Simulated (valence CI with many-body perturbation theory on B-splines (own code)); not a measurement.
Fr23+: E2, M1 decay

Computed by valence CI with perturbative core correlation (CI+MBPT): four valence electrons over a frozen Dirac-Fock core [Kr] 4d10 4f14, radial functions for each j: 11 s, 11 p, 10 d, 8 f, 5 g, 2 h, with the one-electron correlation potential Σ1 (screened to all orders), the two-electron term Σ2, the three-electron term Σ3, Breit, model QED; selected single and double excitations, second order for the rest, scaled by the run's own slope (own B-spline code, finite nucleus).

No measured spectrum was set against this ion. As an estimate, levels hold to about 250 cm⁻¹ or 0.2 % of their energy and the worst to 1 %, as in measured heavy ions of charge 2 to 7. The list stops below the first excitations out of the core.

Lines 1 to 8 of 8 in falling wavelength, among levels below 103.986 eV, chosen from the decays that carry over 1 % of a level's rate. Wavelengths and rates use the calculated energies, so an error of 2000 cm⁻¹ moves a line at 272.4 Å by 0.54 % and its rate by three times that or more. Electric multipoles are in the length gauge, E1 and E2 with the static RPA response of the core. Weak lines are less certain than strong ones. Lines between different terms over intervals too small for the method are left out, as are lines whose strength nearly cancels.

Levels are named by their leading jj configuration (3d3/2^4 stands for four electrons in 3d with j = 3/2), which in mixed levels can hold well under half, so a name can repeat and another be missing.

| λ vac (Å) | Upper | Lower | Type | A (s⁻¹) | Branch % |
| --- | --- | --- | --- | --- | --- |
| 283.8 | (5s^2 5p1/2 5p3/2) J=1 | (5s^2 5p1/2^2) J=0 | M1 | 5.36e+05 | 100.0 |
| 272.4 | (5s^2 5p3/2^2) J=2 | (5s^2 5p1/2 5p3/2) J=2 | M1 | 4.48e+05 | 43.5 |
| 272.4 | (5s^2 5p3/2^2) J=2 | (5s^2 5p1/2 5p3/2) J=2 | E2 | 7.55e+04 | 7.3 |
| 269.5 | (5s^2 5p1/2 5p3/2) J=2 | (5s^2 5p1/2^2) J=0 | E2 | 4.07e+04 | 99.9 |
| 259.3 | (5s^2 5p3/2^2) J=2 | (5s^2 5p1/2 5p3/2) J=1 | M1 | 4.69e+05 | 45.5 |
| 259.3 | (5s^2 5p3/2^2) J=2 | (5s^2 5p1/2 5p3/2) J=1 | E2 | 3.75e+04 | 3.6 |
| 245.2 | (5s^2 5p3/2^2) J=0 | (5s^2 5p1/2 5p3/2) J=2 | E2 | 1.69e+05 | 12.6 |
| 234.5 | (5s^2 5p3/2^2) J=0 | (5s^2 5p1/2 5p3/2) J=1 | M1 | 1.17e+06 | 87.4 |

The calculation behind this took 1.9 min of wall time on one thread of Arm Neoverse V1. The host was shared with other jobs.
